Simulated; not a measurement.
Input:

Input:
```yaml
crystal:
  periodic: [false, false, false]
  atoms:
    - {symbol: Se, position_ang: [0.00000000, -0.00000000, -0.00000000]}
    - {symbol: H, position_ang: [1.56119827, 0.00419942, 0.00096520]}
    - {symbol: H, position_ang: [-1.56119827, -0.00419942, -0.00096520]}
    - {symbol: H, position_ang: [-0.00420244, 1.56119085, 0.00490646]}
    - {symbol: H, position_ang: [0.00420244, -1.56119085, -0.00490646]}
    - {symbol: H, position_ang: [-0.00095200, -0.00490904, 1.56119621]}
    - {symbol: H, position_ang: [0.00095200, 0.00490904, -1.56119621]}
basis:
  gaussian:
    orbitals: def2-TZVP
hamiltonian:
  xc: {name: r2SCAN}
relax: {f_tol: 0.003, max_steps: 100}
```

Question: Predict the final energy.

Answer: -2404.89423 Eh (r2SCAN/def2-TZVP). The basis has 84 functions.
